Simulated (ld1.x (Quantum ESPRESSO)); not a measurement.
Results of a calculation; reference values are marked as such.
## Hardness and transferability of assorted potentials

Generated with ld1.x 7.5 (TM, RRKJ, ultrasoft, PAW), atompaw 4.2 or ONCVPSP 4.0.1. The cutoff is in Ry: for ld1.x and atompaw files where the sum of valence levels is converged to 10 mRy in a Bessel basis, for ONCV files where the hardest occupied wave has 1 mHa per electron of residual kinetic energy. The error is the largest all-electron minus pseudo excitation energy over each file’s own four to seven test configurations (ionisations up to +4, promotions, holes and added fractions of an electron), all of which were solved. The labels leave out finer settings (local radius, basis sizes, second energies), which also bear on the numbers. Spin-polarised tests are not counted. The rows are a selection from randomly drawn settings: files with unsolved tests, undetermined cutoffs or missed reference levels are left out.

A true bound ghost makes a file unfit for plane-wave use even where its test errors are small: the radial tests pick states by their node count and pass the ghost by.

```tsv
element	potential	cutoff (Ry)	largest error (meV)	bound ghosts
Ga	ultrasoft, PBE, scalar-relativistic, rc 1.95/2.10 (sp), local smoothed, core correction yes, reference 4s1 4p2	6	-86	none
Br	TM, PBE, scalar-relativistic, rc 1.15/1.60/1.25 (spd), local p, core correction no, reference 4s1.75 4p5.25	90	-31	d
Rh	TM, PBE, fully relativistic, rc 1.90/3.40/1.50 (spd), local s, core correction no, reference 4d8.5 5s0.5 5p0	60	-582	none
Au	TM, PBE, scalar-relativistic, rc 1.70/3.15/1.60 (spd), local s, core correction yes, reference 5d10 6s1 6p0	45	-934	none
Fr	TM, PBE, scalar-relativistic, rc 4.15/4.20/4.20 (spd), local smoothed, core correction yes, reference 6d0 7s0.5 7p0.5	6	-4.6	s, p
```

Task: Fill in the row for Cl: RRKJ, PBEsol, scalar-relativistic, rc 1.15/1.20/1.30 (spd), local d, core correction yes, reference 3s2 3p3.5.

Result: cutoff 35 Ry, largest error +174 meV, bound ghosts: none.

Task: Fill in the row for Ir: TM, PBE, fully relativistic, rc 2.00/1.40/2.15 (spd), local s, core correction yes, reference 5p6 5d7 6s2 6p0.

Result: cutoff 90 Ry, largest error -1388 meV, bound ghosts: none.

Run times: 7 timed runs behind this took 1 to 2.8 s of wall time each (median 1.6 s), on one thread (processor not recorded).
